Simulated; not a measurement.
Cartesian coordinates in Å:
```
C 0.214 0.371 -0.723
C -1.017 -0.103 0.062
As 0.227 -0.748 1.475
N 1.324 -0.290 -0.003
H 0.196 0.135 -1.792
H 0.333 1.456 -0.630
H -1.756 0.652 0.329
H -1.517 -0.958 -0.396
H 0.371 0.619 2.152
H 1.626 -1.134 -0.475
```

The species carries charge 0 and has multiplicity 1.

**Question.** List the r2SCAN/def2-TZVPP orbital energies in eV (the Gaussian-basis code of the program). (Best estimate.)

**Answer.** Computed: Occupied: -11571.69, -1459.57, -1303.25, -1303.23, -1303.20, -384.95, -273.91, -273.24, -188.52, -135.14, -135.08, -134.96, -41.97, -41.95, -41.87, -41.84, -41.79, -23.38, -18.68, -16.46, -14.41, -11.91, -11.66, -10.23, -9.44, -8.70, -8.15, -6.31, -5.47. Lowest empty: -1.06, 0.13, 1.30, 1.49, 2.34, 2.90, 3.06, 4.09.
